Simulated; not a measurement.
Program: an electronic-structure code.

Input file:

```yaml
accuracy: low
crystal:
  lattice:
    - [8.054832, 0.0, 0.0]
    - [0.0, 8.054832, 0.0]
    - [0.0, 0.0, 8.054832]
  atoms:
    - { symbol: C, position: [0.18573697, 0.35358388, 0.57221922] }
    - { symbol: O, position: [0.09169615, 0.46774888, 0.49306523] }
    - { symbol: H, position: [0.31420336, 0.39071425, 0.58170372] }
    - { symbol: H, position: [0.07610133, 0.45510968, 0.37463308] }
    - { symbol: H, position: [0.13833962, 0.32890772, 0.71714785] }
    - { symbol: H, position: [0.17215602, 0.22942397, 0.52114366] }
    - { symbol: C, position: [0.29195266, 0.72394068, 0.94471149] }
    - { symbol: O, position: [0.40553879, 0.82904037, 1.03943567] }
    - { symbol: H, position: [0.18451308, 0.72755492, 1.02729473] }
    - { symbol: H, position: [0.52817638, 0.82016198, 0.99770171] }
    - { symbol: H, position: [0.27783444, 0.74648262, 0.79645846] }
    - { symbol: H, position: [0.320035, 0.59600149, 0.96108869] }
    - { symbol: C, position: [0.89939636, 0.82450819, 0.21461479] }
    - { symbol: O, position: [1.00896773, 0.67631042, 0.23827143] }
    - { symbol: H, position: [0.76784593, 0.79436244, 0.23524529] }
    - { symbol: H, position: [1.10180256, 0.7512804, 0.27824885] }
    - { symbol: H, position: [0.93136778, 0.91941601, 0.31363717] }
    - { symbol: H, position: [0.93922521, 0.88772343, 0.10310456] }
    - { symbol: C, position: [0.63823633, 0.57326407, 0.71612594] }
    - { symbol: O, position: [0.76912332, 0.58911961, 0.82497583] }
    - { symbol: H, position: [0.60231345, 0.69754617, 0.69713984] }
    - { symbol: H, position: [0.85698553, 0.50235623, 0.85167216] }
    - { symbol: H, position: [0.65755543, 0.50139318, 0.58294714] }
    - { symbol: H, position: [0.54370946, 0.51703761, 0.80550307] }
    - { symbol: C, position: [0.58247427, 0.17358128, -0.00641563] }
    - { symbol: O, position: [0.43685421, 0.16533473, 0.12284191] }
    - { symbol: H, position: [0.61205746, 0.30073734, -0.05257567] }
    - { symbol: H, position: [0.39966683, 0.04824321, 0.11435251] }
    - { symbol: H, position: [0.68189863, 0.11476066, 0.05940046] }
    - { symbol: H, position: [0.53821361, 0.11533007, -0.11723551] }
    - { symbol: C, position: [0.39930207, 0.86913184, 0.57143879] }
    - { symbol: O, position: [0.50875809, 0.93008988, 0.43241443] }
    - { symbol: H, position: [0.30754875, 0.96194723, 0.58512365] }
    - { symbol: H, position: [0.46029357, 1.04104807, 0.42540583] }
    - { symbol: H, position: [0.34661266, 0.7370781, 0.55442886] }
    - { symbol: H, position: [0.4647691, 0.83883406, 0.68327433] }
basis:
  ecutwfc: 420.0
kpoints:
  mp_grid: { grid: [1, 1, 1] }
hamiltonian:
  xc: pbe
  dispersion: d3bj
scf:
  occupations: { method: fermi_dirac, width: 0.05 }
  lower_state_search: "off"
  max_iter: 70
md:
  timestep: 0.5
  n_steps: 25
  ensemble: nvt_langevin
  initial_velocities: maxwell_boltzmann
  seed: 708300
  friction: 0.01
  pressure: 0.0
  fix_cell: [angles]
```

Run as:

```bash
$ dft run input.yaml --threads 1 --pin off --max-ram 3072MiB --backend cpu --events-out ev --progress --plain --runs-dir out
```

Question: What happens when this is run?

Answer: The program refused the input.

```
Error: 3 input errors — fix all and re-run
  1. invalid value for `md.temperature`: is required — the nvt_* ensembles, npt_langevin and the maxwell_boltzmann velocity draw need a target temperature in K
  2. invalid value for `md.pressure`: only applies to ensemble: npt_langevin — drop it or switch ensemble
  3. invalid value for `md.fix_cell`: only applies to ensemble: npt_langevin — drop it or switch ensemble
```

Run time: the PBE-D3(BJ) dynamics run behind this (36 atoms in its input) lasted 0.03 s of wall time on one thread of Arm Neoverse V1. The host was shared with other jobs. The program was a development build.
